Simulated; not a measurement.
**Nudged elastic band run: AlClH₆O₂Si**

Input:

```yaml
crystal:
  periodic: [false, false, false]
  atoms:
    - { symbol: Si, position_ang: [-0.226714, -0.340361, 0.156593] }
    - { symbol: O, position_ang: [-0.987981, 0.0244, 1.556913] }
    - { symbol: H, position_ang: [-1.819075, 0.472867, 1.55849] }
    - { symbol: H, position_ang: [0.859004, -1.280088, 0.394907] }
    - { symbol: Cl, position_ang: [0.568474, 1.420436, -0.702236] }
    - { symbol: H, position_ang: [-1.184195, -0.804404, -0.858325] }
    - { symbol: O, position_ang: [1.883896, 0.78093, 2.24958] }
    - { symbol: Al, position_ang: [2.280907, 2.241676, 1.456226] }
    - { symbol: H, position_ang: [3.620413, 2.25233, 0.632537] }
    - { symbol: H, position_ang: [1.49233, 3.559136, 1.829671] }
    - { symbol: H, position_ang: [1.16164, 0.629979, 2.835542] }
basis:
  gaussian: { orbitals: def2-SVP }
hamiltonian:
  xc: hf
neb:
  order_check: false
  images: 9
  f_tol: 0.03
  max_iterations: 60
  final_atoms:
    - { symbol: Si, position_ang: [0.51484603, -0.319625, -0.57148737] }
    - { symbol: O, position_ang: [0.22527824, 1.34165103, 2.7160705] }
    - { symbol: H, position_ang: [-0.3211455, 1.98962258, 3.1424871] }
    - { symbol: H, position_ang: [-0.06925578, 0.18138081, -1.82403185] }
    - { symbol: Cl, position_ang: [-1.14166961, -0.89204987, 0.63327733] }
    - { symbol: H, position_ang: [1.27421121, -1.55704028, -0.80023567] }
    - { symbol: O, position_ang: [1.31853318, 0.78661183, 0.25018097] }
    - { symbol: Al, position_ang: [1.75251519, 1.88436131, 1.53274578] }
    - { symbol: H, position_ang: [3.05123929, 1.49281202, 2.34344248] }
    - { symbol: H, position_ang: [1.37485781, 3.40981334, 1.30627771] }
    - { symbol: H, position_ang: [-0.33071105, 0.63936323, 2.38117103] }
  initial_path:
    images:
      - { positions_ang: [[-0.226714, -0.340361, 0.156593], [-0.987981, 0.0244, 1.556913], [-1.819075, 0.472867, 1.55849], [0.859004, -1.280088, 0.394907], [0.568474, 1.420436, -0.702236], [-1.184195, -0.804404, -0.858325], [1.883896, 0.78093, 2.24958], [2.280907, 2.241676, 1.456226], [3.620413, 2.25233, 0.632537], [1.49233, 3.559136, 1.829671], [1.16164, 0.629979, 2.835542]] }
      - { positions_ang: [[-0.16385971, -0.30672858, 0.14571309], [-0.84051749, 0.08591815, 1.65338615], [-1.70130134, 0.42038714, 1.69742146], [0.99050842, -1.10281185, 0.29589144], [0.34016603, 1.41712298, -0.79512868], [-1.07618514, -0.92220356, -0.73010548], [1.6895745, 0.94391804, 1.88771232], [2.24944344, 2.18000748, 1.5050023], [3.44687642, 1.9536706, 1.00837733], [1.70507158, 3.5279747, 1.86226604], [1.00892229, 0.7596459, 2.57936205]] }
      - { positions_ang: [[-0.10100542, -0.27309616, 0.13483317], [-0.69305397, 0.1474363, 1.74985929], [-1.58352768, 0.36790728, 1.83635292], [1.12201285, -0.9255357, 0.19687589], [0.11185805, 1.41380997, -0.88802137], [-0.96817528, -1.04000312, -0.60188596], [1.49525301, 1.10690607, 1.52584464], [2.21797988, 2.11833896, 1.5537786], [3.27333985, 1.6550112, 1.38421765], [1.91781315, 3.4968134, 1.89486107], [0.85620457, 0.8893128, 2.32318209]] }
      - { positions_ang: [[-0.03815113, -0.23946375, 0.12395326], [-0.54559046, 0.20895444, 1.84633244], [-1.46575402, 0.31542743, 1.97528438], [1.25351727, -0.74825954, 0.09786033], [-0.11644992, 1.41049695, -0.98091405], [-0.86016543, -1.15780268, -0.47366645], [1.30093151, 1.26989411, 1.16397696], [2.18651632, 2.05667045, 1.6025549], [3.09980327, 1.3563518, 1.76005798], [2.13055473, 3.46565209, 1.92745611], [0.70348686, 1.0189797, 2.06700214]] }
      - { positions_ang: [[0.02470315, -0.20583133, 0.11307335], [-0.39812695, 0.27047259, 1.94280558], [-1.34798036, 0.26294757, 2.11421584], [1.38502169, -0.57098339, -0.00115523], [-0.3447579, 1.40718393, -1.07380674], [-0.75215557, -1.27560224, -0.34544693], [1.10661001, 1.43288215, 0.80210928], [2.15505276, 1.99500193, 1.6513312], [2.92626669, 1.0576924, 2.1358983], [2.34329631, 3.43449079, 1.96005114], [0.55076915, 1.14864661, 1.81082219]] }
      - { positions_ang: [[0.08755744, -0.17219891, 0.10219344], [-0.25066344, 0.33199074, 2.03927873], [-1.2302067, 0.21046771, 2.2531473], [1.51652611, -0.39370724, -0.10017078], [-0.57306587, 1.40387091, -1.16669942], [-0.64414571, -1.39340181, -0.21722741], [0.91228852, 1.59587018, 0.4402416], [2.1235892, 1.93333341, 1.70010751], [2.75273012, 0.759033, 2.51173863], [2.55603789, 3.40332949, 1.99264618], [0.39805144, 1.27831351, 1.55464223]] }
      - { positions_ang: [[0.17301516, -0.20168413, -0.03254272], [-0.1554751, 0.5339228, 2.17463708], [-1.04839446, 0.56629868, 2.43101526], [1.19936973, -0.27868963, -0.44494299], [-0.68678662, 0.94468676, -0.80670407], [-0.26047433, -1.4261295, -0.33382906], [0.99353745, 1.43401851, 0.40222948], [2.0493744, 1.92353899, 1.66663516], [2.81243195, 0.90578881, 2.4780794], [2.31980187, 3.40462626, 1.85537249], [0.25229894, 1.15052345, 1.71994799]] }
      - { positions_ang: [[0.25847288, -0.23116935, -0.16727889], [-0.06028677, 0.73585486, 2.30999544], [-0.86658222, 0.92212966, 2.60888322], [0.88221335, -0.16367202, -0.78971521], [-0.80050737, 0.4855026, -0.44670872], [0.12319706, -1.45885719, -0.45043071], [1.07478638, 1.27216684, 0.36421735], [1.9751596, 1.91374457, 1.63316281], [2.87213379, 1.05254461, 2.44442017], [2.08356586, 3.40592303, 1.71809879], [0.10654644, 1.0227334, 1.88525375]] }
      - { positions_ang: [[0.34393059, -0.26065457, -0.30201505], [0.03490157, 0.93778692, 2.44535379], [-0.68476998, 1.27796063, 2.78675118], [0.56505698, -0.04865441, -1.13448742], [-0.91422811, 0.02631844, -0.08671337], [0.50686844, -1.49158489, -0.56703237], [1.15603531, 1.11031517, 0.32620522], [1.9009448, 1.90395015, 1.59969047], [2.93183562, 1.19930041, 2.41076094], [1.84732984, 3.4072198, 1.5808251], [-0.03920606, 0.89494334, 2.05055951]] }
      - { positions_ang: [[0.42938831, -0.29013978, -0.43675121], [0.1300899, 1.13971897, 2.58071214], [-0.50295774, 1.6337916, 2.96461914], [0.2479006, 0.0663632, -1.47925963], [-1.02794886, -0.43286572, 0.27328198], [0.89053983, -1.52431258, -0.68363402], [1.23728424, 0.9484635, 0.2881931], [1.82672999, 1.89415573, 1.56621812], [2.99153746, 1.34605622, 2.37710171], [1.61109383, 3.40851657, 1.4435514], [-0.18495856, 0.76715329, 2.21586527]] }
      - { positions_ang: [[0.51484603, -0.319625, -0.57148737], [0.22527824, 1.34165103, 2.7160705], [-0.3211455, 1.98962258, 3.1424871], [-0.06925578, 0.18138081, -1.82403185], [-1.14166961, -0.89204987, 0.63327733], [1.27421121, -1.55704028, -0.80023567], [1.31853318, 0.78661183, 0.25018097], [1.75251519, 1.88436131, 1.53274578], [3.05123929, 1.49281202, 2.34344248], [1.37485781, 3.40981334, 1.30627771], [-0.33071105, 0.63936323, 2.38117103]] }
```

Run as:

```bash
$ dft run input.yaml --threads 2 --pin off --max-ram 3072MiB --backend cpu --events-out ev --progress --plain --runs-dir out
```

Output, in part (warnings, iteration lines):

```
NEB end point (image 0): max|allowed force component| = 2.968e-2 eV/Å (the criterion of neb.relax_end_points is 1.000e-2)
NEB end point (image 10): max|allowed force component| = 7.854e-3 eV/Å (the criterion of neb.relax_end_points is 1.000e-2)
NEB iter   1: max|band force component| = 3.499e2 eV/Å  barrier→ = 79.0948 eV  barrier← = 80.3681 eV  Δτ_max = 0.2000 Å  (316 SCF iters)
NEB iter   2: max|band force component| = 1.688e2 eV/Å  barrier→ = 39.1849 eV  barrier← = 40.4582 eV  Δτ_max = 0.1982 Å  (265 SCF iters)
NEB iter   3: max|band force component| = 8.991e1 eV/Å  barrier→ = 17.3809 eV  barrier← = 18.6542 eV  Δτ_max = 0.2000 Å  (257 SCF iters)
NEB iter   4: max|band force component| = 4.558e1 eV/Å  barrier→ = 7.0926 eV  barrier← = 8.3658 eV  Δτ_max = 0.2000 Å  (248 SCF iters)
NEB iter   5: max|band force component| = 2.101e1 eV/Å  barrier→ = 2.3883 eV  barrier← = 3.6616 eV  Δτ_max = 0.1953 Å  (248 SCF iters)
NEB iter   6: max|band force component| = 8.694e0 eV/Å  barrier→ = 2.0528 eV  barrier← = 3.3260 eV  Δτ_max = 0.2000 Å  (237 SCF iters)
NEB iter   7: max|band force component| = 7.219e0 eV/Å  barrier→ = 1.9904 eV  barrier← = 3.2636 eV  Δτ_max = 0.1995 Å  (230 SCF iters)
NEB iter   8: max|band force component| = 5.461e0 eV/Å  barrier→ = 1.9356 eV  barrier← = 3.2089 eV  Δτ_max = 0.2000 Å  (235 SCF iters)
NEB iter   9: max|band force component| = 3.144e0 eV/Å  barrier→ = 1.8506 eV  barrier← = 3.1238 eV  Δτ_max = 0.2000 Å  (232 SCF iters)
NEB iter  10: max|band force component| = 2.045e0 eV/Å  barrier→ = 1.7693 eV  barrier← = 3.0425 eV  Δτ_max = 0.2000 Å  (237 SCF iters)
NEB iter  11: max|band force component| = 1.942e0 eV/Å  barrier→ = 1.5982 eV  barrier← = 2.8714 eV  Δτ_max = 0.2000 Å  (233 SCF iters)
NEB iter  12: max|band force component| = 2.848e0 eV/Å  barrier→ = 1.5185 eV  barrier← = 2.7917 eV  Δτ_max = 0.1022 Å  (229 SCF iters)
NEB iter  13: max|band force component| = 1.238e0 eV/Å  barrier→ = 1.4391 eV  barrier← = 2.7123 eV  Δτ_max = 0.2000 Å  (215 SCF iters)
NEB iter  14: max|band force component| = 8.675e-1 eV/Å  barrier→ = 1.2987 eV  barrier← = 2.5719 eV  Δτ_max = 0.2000 Å  (239 SCF iters)
NEB iter  15: max|band force component| = 8.922e0 eV/Å  barrier→ = 1.0850 eV  barrier← = 2.3582 eV  Δτ_max = 0.1023 Å  (241 SCF iters)
NEB iter  16: max|band force component| = 1.229e0 eV/Å  barrier→ = 0.8578 eV  barrier← = 2.1310 eV  Δτ_max = 0.2000 Å  (219 SCF iters)
NEB iter  17: max|band force component| = 6.242e-1 eV/Å  barrier→ = 0.5629 eV  barrier← = 1.8361 eV  Δτ_max = 0.1928 Å  (240 SCF iters)
NEB iter  18: max|band force component| = 8.140e-1 eV/Å  barrier→ = 0.5366 eV  barrier← = 1.8098 eV  Δτ_max = 0.1005 Å  (227 SCF iters)
NEB iter  19: max|band force component| = 5.121e-1 eV/Å  barrier→ = 0.4715 eV  barrier← = 1.7447 eV  Δτ_max = 0.1015 Å  (211 SCF iters)
NEB iter  20: max|band force component| = 5.984e-1 eV/Å  barrier→ = 0.4446 eV  barrier← = 1.7178 eV  CI = image 6  Δτ_max = 0.1020 Å  (220 SCF iters)
NEB iter  21: max|band force component| = 1.177e0 eV/Å  barrier→ = 0.5453 eV  barrier← = 1.8185 eV  CI = image 6  Δτ_max = 0.0502 Å  (212 SCF iters)
NEB iter  22: max|band force component| = 1.292e0 eV/Å  barrier→ = 0.6034 eV  barrier← = 1.8766 eV  CI = image 6  Δτ_max = 0.1006 Å  (210 SCF iters)
NEB iter  23: max|band force component| = 1.447e0 eV/Å  barrier→ = 0.7824 eV  barrier← = 2.0556 eV  CI = image 6  Δτ_max = 0.1011 Å  (219 SCF iters)
NEB iter  24: max|band force component| = 1.516e0 eV/Å  barrier→ = 1.0044 eV  barrier← = 2.2776 eV  CI = image 6  Δτ_max = 0.2000 Å  (217 SCF iters)
NEB iter  25: max|band force component| = 1.436e0 eV/Å  barrier→ = 1.3360 eV  barrier← = 2.6092 eV  CI = image 6  Δτ_max = 0.2000 Å  (232 SCF iters)
NEB iter  26: max|band force component| = 1.530e0 eV/Å  barrier→ = 1.6014 eV  barrier← = 2.8746 eV  CI = image 6  Δτ_max = 0.2000 Å  (228 SCF iters)
NEB iter  27: max|band force component| = 1.907e0 eV/Å  barrier→ = 1.7752 eV  barrier← = 3.0484 eV  CI = image 6  Δτ_max = 0.2000 Å  (224 SCF iters)
NEB iter  28: max|band force component| = 1.145e0 eV/Å  barrier→ = 1.8181 eV  barrier← = 3.0913 eV  CI = image 6  Δτ_max = 0.1983 Å  (227 SCF iters)
NEB iter  29: max|band force component| = 1.500e0 eV/Å  barrier→ = 1.7153 eV  barrier← = 2.9885 eV  CI = image 6  Δτ_max = 0.1003 Å  (217 SCF iters)
NEB iter  30: max|band force component| = 7.776e-1 eV/Å  barrier→ = 1.6801 eV  barrier← = 2.9533 eV  CI = image 6  Δτ_max = 0.1873 Å  (216 SCF iters)
NEB iter  31: max|band force component| = 4.084e-1 eV/Å  barrier→ = 1.6092 eV  barrier← = 2.8825 eV  CI = image 6  Δτ_max = 0.1998 Å  (225 SCF iters)
NEB iter  32: max|band force component| = 1.530e0 eV/Å  barrier→ = 1.5794 eV  barrier← = 2.8526 eV  CI = image 6  Δτ_max = 0.1019 Å  (226 SCF iters)
NEB iter  33: max|band force component| = 8.020e-1 eV/Å  barrier→ = 1.5494 eV  barrier← = 2.8226 eV  CI = image 6  Δτ_max = 0.1003 Å  (212 SCF iters)
NEB iter  34: max|band force component| = 5.818e-1 eV/Å  barrier→ = 1.5291 eV  barrier← = 2.8023 eV  CI = image 6  Δτ_max = 0.0997 Å  (209 SCF iters)
NEB iter  35: max|band force component| = 4.778e-1 eV/Å  barrier→ = 1.5205 eV  barrier← = 2.7938 eV  CI = image 6  Δτ_max = 0.1008 Å  (209 SCF iters)
NEB iter  36: max|band force component| = 4.594e-1 eV/Å  barrier→ = 1.5157 eV  barrier← = 2.7890 eV  CI = image 6  Δτ_max = 0.1005 Å  (218 SCF iters)
NEB iter  37: max|band force component| = 7.880e-1 eV/Å  barrier→ = 1.5123 eV  barrier← = 2.7855 eV  CI = image 6  Δτ_max = 0.0501 Å  (215 SCF iters)
NEB iter  38: max|band force component| = 1.797e-1 eV/Å  barrier→ = 1.5089 eV  barrier← = 2.7821 eV  CI = image 6  Δτ_max = 0.1022 Å  (211 SCF iters)
NEB iter  39: max|band force component| = 4.712e-1 eV/Å  barrier→ = 1.5078 eV  barrier← = 2.7810 eV  CI = image 6  Δτ_max = 0.0502 Å  (209 SCF iters)
NEB iter  40: max|band force component| = 5.247e-1 eV/Å  barrier→ = 1.5072 eV  barrier← = 2.7804 eV  CI = image 6  Δτ_max = 0.0254 Å  (209 SCF iters)
NEB iter  41: max|band force component| = 2.003e-1 eV/Å  barrier→ = 1.5067 eV  barrier← = 2.7799 eV  CI = image 6  Δτ_max = 0.0502 Å  (217 SCF iters)
NEB iter  42: max|band force component| = 1.158e-1 eV/Å  barrier→ = 1.5065 eV  barrier← = 2.7797 eV  CI = image 6  Δτ_max = 0.0502 Å  (214 SCF iters)
NEB iter  43: max|band force component| = 2.717e-1 eV/Å  barrier→ = 1.5064 eV  barrier← = 2.7796 eV  CI = image 6  Δτ_max = 0.0250 Å  (211 SCF iters)
NEB iter  44: max|band force component| = 1.050e-1 eV/Å  barrier→ = 1.5064 eV  barrier← = 2.7796 eV  CI = image 6  Δτ_max = 0.0502 Å  (201 SCF iters)
NEB iter  45: max|band force component| = 1.052e0 eV/Å  barrier→ = 1.5064 eV  barrier← = 2.7796 eV  CI = image 6  Δτ_max = 0.0250 Å  (220 SCF iters)
NEB iter  46: max|band force component| = 3.391e-1 eV/Å  barrier→ = 1.5064 eV  barrier← = 2.7796 eV  CI = image 6  Δτ_max = 0.0502 Å  (220 SCF iters)
NEB iter  47: max|band force component| = 3.066e-1 eV/Å  barrier→ = 1.5064 eV  barrier← = 2.7796 eV  CI = image 6  Δτ_max = 0.0504 Å  (219 SCF iters)
NEB iter  48: max|band force component| = 6.387e-1 eV/Å  barrier→ = 1.5064 eV  barrier← = 2.7796 eV  CI = image 6  Δτ_max = 0.0257 Å  (230 SCF iters)
NEB iter  49: max|band force component| = 8.621e-2 eV/Å  barrier→ = 1.5064 eV  barrier← = 2.7796 eV  CI = image 6  Δτ_max = 0.0506 Å  (235 SCF iters)
NEB iter  50: max|band force component| = 1.121e-1 eV/Å  barrier→ = 1.5064 eV  barrier← = 2.7796 eV  CI = image 6  Δτ_max = 0.0502 Å  (232 SCF iters)
NEB iter  51: max|band force component| = 1.347e0 eV/Å  barrier→ = 1.5064 eV  barrier← = 2.7796 eV  CI = image 6  Δτ_max = 0.0250 Å  (241 SCF iters)
NEB iter  52: max|band force component| = 5.073e-1 eV/Å  barrier→ = 1.5064 eV  barrier← = 2.7796 eV  CI = image 6  Δτ_max = 0.0501 Å  (228 SCF iters)
NEB iter  53: max|band force component| = 1.241e-1 eV/Å  barrier→ = 1.5064 eV  barrier← = 2.7796 eV  CI = image 6  Δτ_max = 0.1007 Å  (229 SCF iters)
NEB iter  54: max|band force component| = 1.310e-1 eV/Å  barrier→ = 1.5064 eV  barrier← = 2.7796 eV  CI = image 6  Δτ_max = 0.1007 Å  (224 SCF iters)
NEB iter  55: max|band force component| = 1.304e-1 eV/Å  barrier→ = 1.5064 eV  barrier← = 2.7796 eV  CI = image 6  Δτ_max = 0.1009 Å  (238 SCF iters)
NEB iter  56: max|band force component| = 3.203e-1 eV/Å  barrier→ = 1.5064 eV  barrier← = 2.7796 eV  CI = image 6  Δτ_max = 0.0503 Å  (237 SCF iters)
NEB iter  57: max|band force component| = 1.585e-1 eV/Å  barrier→ = 1.5064 eV  barrier← = 2.7796 eV  CI = image 6  Δτ_max = 0.0502 Å  (245 SCF iters)
NEB iter  58: max|band force component| = 1.371e-1 eV/Å  barrier→ = 1.5064 eV  barrier← = 2.7796 eV  CI = image 6  Δτ_max = 0.0504 Å  (241 SCF iters)
NEB iter  59: max|band force component| = 1.325e-1 eV/Å  barrier→ = 1.5064 eV  barrier← = 2.7796 eV  CI = image 6  Δτ_max = 0.0502 Å  (246 SCF iters)
NEB iter  60: max|band force component| = 1.426e-1 eV/Å  barrier→ = 1.5064 eV  barrier← = 2.7796 eV  CI = image 6  Δτ_max = 0.0501 Å  (236 SCF iters)
Error: NEB band did not converge after 60 iterations: max|band force component| = 1.43e-1 eV/Å (threshold 3.0e-2); raise `neb.max_iterations` in a new run, which can start from the last band evaluated (`neb.initial_path`, with `crystal.atoms` and `neb.final_atoms` set to its first and last images), …
```

The run ended unconverged. The band didn't meet its force threshold, so its energies are provisional: the largest band force was still 0.14 eV/Å, and over the last iterations the top stayed at 1.51 eV. Neighbouring images lie up to 3.5 Å apart, so the band is torn or far too coarse. The orbitals stay closed-shell, which can raise the energy where a bond breaks towards radicals; this wasn't checked here.

Final band (atoms are numbered from 1 in the order of the input):

```csv
image,path coordinate (Å),energy (kcal/mol),Si1–O2 (Å),O7–H11 (Å),Si1–O7 (Å)
0,0.00,0.0,1.64,0.94,3.18
1,3.50,2.7,1.65,0.94,3.75
2,7.00,2.2,1.65,0.95,3.43
3,10.50,5.4,1.65,0.94,4.30
4,14.01,1.3,1.63,0.94,3.60
5,17.51,7.9,1.64,0.94,2.33
6,21.01,34.7,1.85,1.19,1.70
7,23.20,-2.2,3.20,2.34,1.63
8,25.39,-8.9,3.44,3.07,1.61
9,27.58,-28.1,3.58,2.86,1.60
10,29.77,-29.4,3.69,2.70,1.60
```

Run time: 10 min on 2 threads of Arm Neoverse V2, on a shared host, peak memory 0.25 GiB.
